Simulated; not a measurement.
Reactions of `N#C[SiH2][GaH2]`.

Calculated with an electronic-structure code (gas phase, PBE0-D4/def2-TZVP geometries, no zero-point term in ΔE). CBS: MP2 limit from def2 TZ/QZ plus the TZ coupled-cluster correction, frozen cores. This one scheme is used for every species. Double bonds are as drawn, so ΔE can hold a change between cis and trans. Functionals use def2-TZVPP. Open shells (•) are unrestricted, without spin–orbit coupling. For Ga outer-core shells are correlated without core-valence functions, which leaves a few kJ/mol of doubt a bond. Scalar relativity is left out up to krypton. Each species was taken in one conformer, which may not be the lowest. Close contacts that the SMILES don't draw, and that count in the energies: Ga···S 2.62 Å in `S[CH2][GaH2]`.

```
                                                            reaction  PBE0-D4 (kJ/mol)  MP2/CBS(def2) (kJ/mol)  HF/CBS(def2) (kJ/mol)  ωB97X-V (kJ/mol)
                `N#C[SiH2][GaH2]` + CH₃OH → `CO[SiH2]C#N` + `[GaH3]`               -60                     -80                    -99               -77
                        `N#C[SiH2][GaH2]` → `N#[C][GaH2]` + `[SiH2]`               261                     255                    212               249
       `N#C[SiH2][GaH2]` + `B/C=C/O` → `B/C=C\O[SiH2][GaH2]` + `C#N`                 0                      -9                    -11                -7
                   `N#C[SiH2][GaH2]` + H₂S → `S[SiH2][GaH2]` + `C#N`               -16                     -17                     -3               -11
               `N#C[SiH2][GaH2]` + PH₃ → `[PH2][GaH2]` + `N#C[SiH3]`               -27                     -38                    -34               -29
                   `N#C[SiH2][GaH2]` + PH₃ → `P[SiH2][GaH2]` + `C#N`                13                      18                     35                22
                        `N#C[SiH2][GaH2]` → `[GaH2]`• + `N#C[SiH2]`•               295                     334                    210               312
`N#C[SiH2][GaH2]` + `CO[SiH2]OC` → `CO[SiH](C#N)OC` + `[SiH3][GaH2]`                -1                       0                     -4                -1
            `N#C[SiH2][GaH2]` + `BCl` → `Cl[BH][GaH2]` + `N#C[SiH3]`                37                      32                     35                34
            `N#C[SiH2][GaH2]` + CH₃SH → `S[CH2][GaH2]` + `N#C[SiH3]`                25                       5                     34                22
```

Problem. Give the CCSD(T)/CBS values in the same order. (Estimate.)

Solution. Computed: -74, 239, -10, -14, -32, 18, 317, -1, 31, 12 kJ/mol.

Largest T1 diagnostic: 0.027, for `N#C[SiH2]`•, so its coupled-cluster energy is less sure.

Wall-clock times of runs on species here (3 to 14 atoms): PBE0-D4/def2-TZVPP single point (24 runs), 0.25 to 4.6 s each on 2 to 4 threads, plus one NVIDIA H100 GPU for 2 of the runs; wB97X-V/def2-TZVPP single point (24 runs), 0.45 to 13 s each on 2 to 4 threads, plus one NVIDIA H100 GPU for 2 of the runs; CCSD(T)/def2-TZVPP single point (24 runs), 0.3 s to 2.7 min each on 2 to 4 threads, plus one NVIDIA H100 GPU for 3 of the runs; PBE0-D4/def2-TZVP relaxation (24 runs), 0.6 s to 2.6 min each on 2 to 4 threads, plus one NVIDIA H100 GPU for 2 of the runs; PBE0-D4/def2-TZVP vibrational analysis (21 runs), 0.9 s to 3.4 min each on 2 to 4 threads, plus one NVIDIA H100 GPU for one of the runs. They ran on various AMD EPYC, Arm Neoverse and Intel Xeon processors (where recorded). Some hosts and some GPUs were shared with other jobs. The program was a development build.
